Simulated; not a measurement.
Consider the substitution at a C–B bond: `CC(=N)BCl` + NH₃ → `CC(=N)N` + `BCl`.

Calculated with an electronic-structure code (gas phase, PBE0-D4/def2-TZVP geometries, no zero-point term in ΔE). CBS: MP2 limit from def2 TZ/QZ plus the TZ coupled-cluster correction, frozen cores. This one scheme is used for every species. DFT in def2-TZVPP. One conformer a species, not always the lowest.

`CC(=N)BCl`:

Z-matrix (Å, degrees):
```
C
C 1 1.499
H 1 1.092 2 111.4
H 1 1.094 2 110.5 3 121.4
H 1 1.094 2 110.6 3 -121.4
N 2 1.278 1 124.7 3 -0.1
B 2 1.571 1 121.6 3 179.9
H 6 1.026 2 110.9 1 -0.0
Cl 7 1.745 2 120.4 1 0.3
H 7 1.188 2 121.4 1 -179.7
```

NH₃:

Cartesian coordinates in Å:
```
N 0.004 0.130 -0.250
H 0.824 0.351 0.302
H -0.804 0.396 0.298
H -0.024 -0.877 -0.351
```

`CC(=N)N`:

Cartesian coordinates in Å:
```
C -0.709 0.669 -0.785
C 0.036 0.070 0.369
N 0.034 0.661 1.496
N 0.631 -1.140 0.089
H -1.184 1.592 -0.462
H -0.029 0.887 -1.614
H -1.471 -0.024 -1.152
H 0.573 0.144 2.191
H 1.311 -1.489 0.742
H 0.807 -1.370 -0.874
```

`BCl`:

Cartesian coordinates in Å:
```
B -0.074 0.120 0.058
Cl 0.771 -1.244 -0.596
H -0.765 0.756 -0.674
H 0.069 0.368 1.213
```

Is it downhill or uphill in electronic energy at CCSD(T)/CBS, and by how much? (An estimate is asked.)

The calculation gave: Uphill: ΔE = +17.2 kJ/mol.

What do these levels give: revPBE-D4, B97M-V, BHLYP-D4, RPA@PBE/def2-TZVPP, MP2/def2-SVP, HF/def2-TZVPP? (An estimate is asked.)

The calculation gave: revPBE-D4 7.6, B97M-V 10.9, BHLYP-D4 5.3, RPA@PBE/def2-TZVPP 15.3, MP2/def2-SVP 1.9, HF/def2-TZVPP -3.1 kJ/mol.

What do rigid-rotor, harmonic-oscillator terms from PBE0-D4/def2-TZVP frequencies (298.15 K, 1 bar) make of the CCSD(T)/CBS value? (An estimate is asked.)

Computed: ΔZPE = -0.4 kJ/mol, ΔH = +14.0 kJ/mol, ΔS = -2 J/(mol·K), ΔG = +14.6 kJ/mol. Modes under 50 cm⁻¹ make the entropy rough.

Largest T1 diagnostic among the species: 0.012.

Leaving LDA and LC-ωPBE aside and taking each functional with its dispersion term where it has one, the values, not all of them listed here, spread over 7.7 kJ/mol, from r2SCAN0-D4 to B97M-V. LDA lies −7.0 kJ/mol from PBE without D4. At CCSD(T), def2-SVP lies −12.4 kJ/mol from the extrapolated value and def2-TZVPP −1.3 kJ/mol. The D4 term adds +4.2 kJ/mol with B3LYP and +2.5 kJ/mol with PBE0; it sums over pairs of atoms, weighted by their polarisabilities, and B3LYP, whose exchange is more repulsive, gets the larger term.

B3LYP here is the variant with VWN-RPA as its local correlation; programs differ in this.

Wall-clock times of runs on species here (4 to 10 atoms): revPBE-D4/def2-TZVPP single point (4 runs), 0.45 to 2.2 s each; CCSD(T)/def2-SVP single point (4 runs), 0.25 to 3.8 s each; LC-wPBE/def2-TZVPP single point (3 runs), 0.75 to 2.7 s each; PBE-D4/def2-TZVPP single point (4 runs), 0.6 to 3.6 s each; PBE0-D4/def2-TZVP relaxation (4 runs), 2.4 to 31 s each; PBE0-D4/def2-TZVP vibrational analysis (4 runs), 3.1 s to 2.1 min each. They ran on 2 to 4 threads of various AMD EPYC and Arm Neoverse processors (where recorded). Some hosts were shared, so the times are rough. The program was a development build.
